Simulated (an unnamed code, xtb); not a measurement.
# Two structures of C2H4FNaSi

Structure X is a singlet given by its coordinates and structure Y is `F[Si]1([Na])CC1`, a singlet. Both are isolated molecules in the gas phase, relaxed with r2SCAN-D4/def2-SVP.

X (Å):

```xyz
9

C     0.3730   -1.1793    0.4448
C     2.3029    1.1144    1.1393
F     3.2270   -1.4577    0.2498
Na    0.4845    1.1279   -0.6683
Si    1.9812   -0.5935    0.8571
H     0.2365   -2.2197    0.1253
H    -0.4365   -0.8503    1.1194
H     3.3371    1.4652    1.2413
H     1.6315    1.6076    1.8636
```

Close contacts (Å): C1–Na4 2.56, C1–Si5 1.76, C2–Na4 2.56, C2–Si5 1.76, F3–Si5 1.63, Na4–Si5 2.74, C1–H6 1.10, C1–H7 1.10, C2–H8 1.10, C2–H9 1.10.

Y (Å):

```yaml
atoms:
  - { symbol: C, position_ang: [-0.0260, -0.7718, 0.3037] }
  - { symbol: C, position_ang: [-1.3057, -1.3086, -0.3468] }
  - { symbol: F, position_ang: [-2.1193, -0.2389, 2.1803] }
  - { symbol: Na, position_ang: [-1.0483, -3.8227, 3.0303] }
  - { symbol: Si, position_ang: [-1.2586, -1.5174, 1.5389] }
  - { symbol: H, position_ang: [0.0861, 0.3206, 0.3193] }
  - { symbol: H, position_ang: [0.9157, -1.2821, 0.0629] }
  - { symbol: H, position_ang: [-2.0002, -0.5552, -0.7418] }
  - { symbol: H, position_ang: [-1.2070, -2.1732, -1.0161] }
```

Question: Which of the two would you expect CCSD(T)/def2-SVP + ΔMP2/def2-TZVPP electronic energies to favour?

Answer: Too close to call at this level: CCSD(T)/def2-SVP + ΔMP2/def2-TZVPP gives E(Y) − E(X) = −0.043 eV.

The same difference at several levels:

| level | geometry | E(Y) − E(X) (eV) | departure from the last row (eV) | job, with rough time for the two |
| --- | --- | --- | --- | --- |
| r2SCAN-D4/def2-SVP | r2SCAN-D4/def2-SVP | −0.078 | −0.035 | optimisation, 24 s |
| HF/def2-SVP | r2SCAN-D4/def2-SVP | −0.222 | −0.180 | part of the CCSD(T) run |
| MP2/def2-SVP | r2SCAN-D4/def2-SVP | −0.159 | −0.116 | part of the CCSD(T) run |
| CCSD(T)/def2-SVP | r2SCAN-D4/def2-SVP | −0.217 | −0.175 | single point |
| CCSD(T)/def2-SVP + ΔMP2/def2-TZVPP | r2SCAN-D4/def2-SVP | −0.043 |  | single point, 28 s |

The largest departure from CCSD(T)/def2-SVP + ΔMP2/def2-TZVPP is that of HF/def2-SVP, 0.180 eV. Levels run at GFN2-xTB geometries aren't shown. The last row adds to CCSD(T) the change of the MP2 difference between the two basis sets, here +0.175 eV, a large step that makes the value less sure.

With harmonic frequencies from r2SCAN-D4/def2-SVP (ideal gas, rigid rotor, one conformer each, 298.15 K, 1 atm): the zero-point term adds +0.092 eV; ΔH is +0.040 and ΔG +0.018 eV.

The correlated steps freeze 9 core orbitals; the last core shell of Na is correlated, in a basis made for valence electrons. Codes used: unnamed code; the last row on 2 threads of Intel(R) Xeon(R) Processor @ 2.70GHz on a shared host.

Run times: 12 timed runs behind this (inputs of 9 atoms), on 2 threads of Intel Xeon at 2.7 GHz. The machines were shared, and the unnamed code was a development build.
